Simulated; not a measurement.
Reactions of C7H8O, SMILES `Cc1cccc(O)c1`.

Program: an electronic-structure code. Geometries: PBE0-D4/def2-TZVP. ΔE: electronic, gas phase. CCSD(T)/CBS adds triple-zeta CCSD(T) − MP2 to the extrapolated MP2 energy (def2 sets, frozen cores). This one scheme is used for every species, atoms too. For atomizations the MP2-based limit and the directly extrapolated one differ by several kJ/mol either way, and by 10 to 25 for some Ge, Se and Sn compounds, so smaller differences from it don't rank the levels. DFT in def2-TZVPP. No spin–orbit coupling; open shells (•) take unrestricted orbitals. Spin–orbit coupling would lower the free atoms: a little for C, O. For Mg outer-core shells are correlated without core-valence functions, so the limit isn't a true one: a few kJ/mol of doubt a bond, and 10 to 20 or more in all where bonds break to atoms. One conformer a species, not always the lowest.

```tsv
reaction	HF/CBS(def2) (kJ/mol)	PBE-D4 (kJ/mol)	CCSD/CBS(def2) (kJ/mol)	ωB97M-V (kJ/mol)	CCSD(T)/CBS(def2) (kJ/mol)
`Cc1cccc(O)c1` + NH₃ → `Cc1cccc(N)c1` + H₂O	-9	-13	-16	-11	-16
`Cc1cccc(O)c1` → 7 C• + 8 H• + O•	5442	7668	7245	7421	7381
`Cc1cccc(O)c1` → `[CH2]` (triplet) + phenol	295	452	433	447	445
`Cc1cccc(O)c1` + H₂O → `Oc1cccc(O)c1` + CH₄	11	9	26	14	26
`Cc1cccc(O)c1` + NH₃ → `Nc1cccc(O)c1` + CH₄	1	-5	9	2	9
`Cc1cccc(O)c1` + `[F][Mg][SH]` → `C[S][Mg][F]` + phenol	40	40	42	42	42
`Cc1cccc(O)c1` + H₂ → toluene + H₂O	-94	-65	-90	-75	-85
`Cc1cccc(O)c1` + `NCF` → `CNCF` + phenol	32	39	38	39	39
```

Largest T1 diagnostic: 0.012, for `Oc1cccc(O)c1`.

Wall-clock times of runs on species here (2 to 17 atoms): PBE-D4/def2-TZVPP single point (15 runs), 0.1 to 14 s each on 2 to 4 threads, plus one NVIDIA H100 GPU for 6 of the runs; PBE0-D4/def2-TZVP vibrational analysis (14 runs), 0.15 s to 3.3 min each on 2 to 4 threads, plus one NVIDIA H100 GPU for 5 of the runs. They ran on various AMD EPYC and Arm Neoverse processors (where recorded). Some hosts and some GPUs were shared with other jobs. The program was a development build.
